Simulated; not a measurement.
All-electron atom: the bohrium ion Bh2+ in [Rn] 5f14 6d4 7s1 (the NIST ground configuration).

All-electron calculation, non-relativistic Kohn-Sham, TPSS, spin-unpolarised, spherical densities, point nucleus; meta-GGA in the generalised Kohn-Sham scheme; relativity is left out, which matters for an element this heavy. Program: a radial shooting solver on a logarithmic mesh with Libxc functionals.

Energy parts (eV):
| part | energy |
|---|---|
| total | -999675.74 |
| kinetic | 999505.11 |
| electron-nucleus | -2369288.12 |
| Hartree | 385252.20 |
| exchange-correlation | -15144.94 |

Orbitals (lengths in bohr, moments of r in powers of bohr; <r^-3> diverges for s and p1/2):
orbital  occ.  eigenvalue (eV)   <1/r>      <r>  <r^-3>
1s          2        -137549.6   106.5  0.01411       -
2s          2        -24611.56   25.41  0.05875       -
2p          6        -23927.42   25.46  0.04946   45070
3s          2        -6534.639   10.14   0.1446       -
3p          6        -6189.460   10.11   0.1366   10540
3d         10        -5546.546   10.08   0.1177    1950
4s          2        -1802.208   4.737   0.3003       -
4p          6        -1634.200   4.668   0.2976    2930
4d         10        -1319.531   4.538   0.2894   508.0
4f         14        -877.6927   4.350   0.2686   141.6
5s          2        -430.8275   2.298   0.5957       -
5p          6        -359.3273   2.213   0.6124   786.6
5d         10        -230.6137   2.030   0.6542   120.0
5f         14         -70.4888   1.649   0.7869   23.19
6s          2         -78.3437  0.9969    1.298       -
6p          6         -56.5913  0.9017    1.424   132.9
6d          4         -23.9816  0.6727    1.888   12.20
7s          1         -17.3950  0.3964    3.146       -

The highest occupied level is 7s at -17.395 eV. Virial ratio -V/T = 2.00017. The density falls to 0.001 e/bohr^3 at r = 4.25 bohr. The electron density at the nucleus is 8.888e+05 e/bohr^3.

The run behind this took 0.21 s of wall time on one thread (processor not recorded).
